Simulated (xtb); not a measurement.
Br₂Si, charge +1, doublet, geometry from GFN2-xTB (a state made from the parent by changing its charge; the spin is typed, not shown lowest).

The xtb input:
```
$ xtb mol.xyz --gfn 2 --chrg 1 --uhf 1 --etemp 10000 --json

# file mol.xyz
3

Si    -0.01521577    -0.00237586     0.77983544
Br     1.07276535    -1.63797801    -0.14008693
Br    -1.06667904     1.63892835    -0.17184725
```

Q: What is the computed partial charges in atom order (GFN2-xTB (xtb))?

A: Si1 0.59, Br2 0.21, Br3 0.21

Q: Give the total energy (a free energy at this electronic temperature) at the level GFN2-xTB.

A: -9.4901 Eh
